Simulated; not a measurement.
Minus the highest occupied eigenvalue as an estimate of the ionisation energy, Eu60+ to Eu62+. The LB94 potential has the -1/r tail that LDA and GGA lack but no energy functional. All-electron calculation, scalar-relativistic Kohn-Sham, LB94 model potential, spin-polarised, spherical densities, finite nucleus; open shells are filled with parallel spins first (spin-orbit coupling, left out, can overturn this in heavy ions); Fermi nuclear charge, rms radius 5.1115 fm. Program: a radial shooting solver on a logarithmic mesh with Libxc functionals.

species  configuration   HOMO  -e(HOMO) (eV)  <r> (bohr)  IE, NIST (eV)    kind
Eu60+         [He] 2s1  2s up        13750.8      0.0901        13738.6  theory
Eu61+             [He]     1s          55888      0.0222        55865.9  theory
Eu62+              1s1  1s up          57046      0.0220        57120.6  theory

Reference values: NIST Atomic Spectra Database (exp. = measured, semi-emp. = semi-empirical, theory = theoretical value adopted there).

Time and hardware: 3 timed runs behind this needed 0.04 to 0.07 s of wall time each, on one thread (processor not recorded).
